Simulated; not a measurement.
Ba4+, 52 electrons, occupied as [Kr] 4d10 5s2 5p4. Calculated with a radial shooting solver on a logarithmic mesh with Libxc functionals: scalar-relativistic Kohn-Sham, exchange-only r2SCAN, spin-polarised, spherical densities, finite nucleus; open shells are filled with parallel spins first (spin-orbit coupling, left out, can overturn this in heavy ions); meta-GGA in the generalised Kohn-Sham scheme; Fermi nuclear charge, rms radius 4.8378 fm.

Radial electron density D(r) = 4 pi r^2 rho(r):

| r (bohr) | D(r) (e/bohr) | spin D(r) |
|---|---|---|
| 0.001023 | 2.512 | -0.0000103 |
| 0.001354 | 4.036 | -0.0000156 |
| 0.001792 | 6.407 | -0.0000223 |
| 0.002371 | 10.01 | -0.0000279 |
| 0.003112 | 15.13 | -0.0000245 |
| 0.004117 | 22.53 | 0.0000128 |
| 0.005447 | 32.35 | 0.000151 |
| 0.007208 | 44.29 | 0.000559 |
| 0.009461 | 56.64 | 0.00159 |
| 0.01252 | 67.50 | 0.00414 |
| 0.01656 | 73.11 | 0.00983 |
| 0.02191 | 71.56 | 0.0212 |
| 0.029 | 65.91 | 0.0407 |
| 0.03806 | 64.85 | 0.0660 |
| 0.05036 | 75.57 | 0.0860 |
| 0.06663 | 91.80 | 0.0753 |
| 0.08816 | 94.07 | 0.0248 |
| 0.1157 | 78.36 | -0.00640 |
| 0.1531 | 69.35 | 0.0698 |
| 0.2026 | 79.95 | 0.177 |
| 0.268 | 74.43 | 0.0898 |
| 0.3518 | 43.24 | 0.00325 |
| 0.4655 | 27.85 | 0.282 |
| 0.6159 | 33.01 | 0.354 |
| 0.815 | 25.23 | -0.0290 |
| 1.07 | 12.09 | 0.375 |
| 1.415 | 6.782 | 1.44 |
| 1.873 | 4.229 | 1.42 |
| 2.478 | 1.439 | 0.549 |
| 3.252 | 0.2127 | 0.0832 |
| 4.303 | 0.01001 | 0.00369 |
| 5.694 | 0.0001204 | 0.0000371 |

D(r) has 4 maxima, at r = 0.0178, 0.0788, 0.225, 0.631 bohr, and minima at 0.0346, 0.148, 0.462 bohr, inside which lie 1.97, 11.20, 28.95 electrons.

The calculation behind this took 0.23 s of wall time on one thread (processor not recorded).
